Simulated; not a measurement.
Program: an electronic-structure code. Geometries: PBE0-D4/def2-TZVP. ΔE: electronic, gas phase. CBS: MP2 limit from def2 TZ/QZ plus the TZ coupled-cluster correction, frozen cores. This one scheme is used for every species. DFT in def2-TZVPP. def2 core potentials past Kr. For In outer-core shells are correlated without core-valence functions, which leaves a few kJ/mol of doubt a bond. Each species was taken in one conformer, which may not be the lowest.

`CC[O][InH][Cl]` + H₂O → `[OH][InH][Cl]` + `CCO`  (formal hydrolysis of the In–O bond)

`CC[O][InH][Cl]`:

Cartesian coordinates in Å:
```
C 0.086 0.598 1.357
C -0.654 0.760 0.048
O -1.023 -0.482 -0.510
In 0.229 -1.603 -1.528
Cl 2.239 -0.469 -1.875
H -0.506 0.009 2.060
H 0.293 1.572 1.810
H 1.045 0.095 1.200
H -1.583 1.321 0.213
H -0.043 1.350 -0.649
H -0.084 -3.151 -2.126
```

H₂O:

Z-matrix (Å, degrees):
```
O
H 1 0.960
H 1 0.960 2 105.1
```

`[OH][InH][Cl]`:

```xyz
5

O     0.761   -1.275   -0.280
In   -0.199    0.441   -0.366
Cl   -0.861    1.086    1.776
H     0.821   -1.603    0.621
H    -0.521    1.350   -1.751
```

`CCO`:

Cartesian coordinates in Å:
```
C -0.841 -0.034 0.355
C 0.654 0.074 0.146
O 1.078 -0.479 -1.083
H -1.125 0.358 1.335
H -1.163 -1.075 0.291
H -1.386 0.540 -0.401
H 1.186 -0.488 0.917
H 0.974 1.122 0.233
H 0.623 -0.018 -1.793
```

| level | ΔE (kcal/mol) |
| --- | --- |
| RPA@PBE/def2-TZVPP | 0.4 |
| MP2/def2-TZVPP | 0.8 |
| HF/CBS(def2) | -2.5 |
| CCSD/CBS(def2) | 0.4 |

**Question.** What does CCSD(T)/CBS give? (Estimate.)

**Answer.** The program gave: +1.0 kcal/mol. The listed levels differ from it by -0.6, -0.2, -3.5, -0.6 kcal/mol.

**Question.** What do rigid-rotor, harmonic-oscillator terms from PBE0-D4/def2-TZVP frequencies (298.15 K, 1 bar) make of the CCSD(T)/CBS value? (Estimate.)

**Answer.** The calculation gave: ΔZPE = +1.3 kcal/mol, ΔH = +1.4 kcal/mol, ΔS = 12 J/(mol·K), ΔG = +0.6 kcal/mol. Modes under 50 cm⁻¹ make the entropy rough.

Largest T1 diagnostic among the species: 0.015.

In def2-TZVPP, CCSD(T) changes the Hartree–Fock value by +3.2 kcal/mol (the triples alone add +0.6 kcal/mol) and MP2 changes it by +3.5 kcal/mol. Leaving LDA and LC-ωPBE aside and taking each functional with its dispersion term where it has one, the values, not all of them listed here, spread over 1.4 kcal/mol, from B2PLYP to BLYP-D4. LDA lies +1.5 kcal/mol from PBE without D4. The D4 term adds +2.3 kcal/mol with B3LYP and +1.3 kcal/mol with PBE0; it sums over pairs of atoms, weighted by their polarisabilities, and B3LYP, whose exchange is more repulsive, gets the larger term.

B3LYP here is the variant with VWN-RPA as its local correlation; programs differ in this.

CCSD(T)/CBS has its own doubt, a few kJ/mol and more with outer-core shells, so smaller differences from it don't rank the levels.

Wall-clock times of runs on species here (3 to 11 atoms): BLYP-D4/def2-TZVPP single point (4 runs), 0.2 to 1.9 s each on 2 to 4 threads; PBE0-D4/def2-TZVPP single point (4 runs), 0.2 to 2.6 s each on 2 to 4 threads; LC-wPBE/def2-TZVPP single point, 2.4 s on 4 threads; PBE0-D4/def2-TZVP relaxation (4 runs), 0.8 to 30 s each on 2 to 4 threads; CCSD(T)/def2-TZVPP single point (4 runs), 0.3 to 95 s each on 2 to 4 threads; PBE0-D4/def2-TZVP vibrational analysis (4 runs), 0.8 s to 2.2 min each on 2 to 4 threads. The processor was Intel Xeon 6975P-C (where recorded). Some hosts were shared with other jobs. The program was a development build.
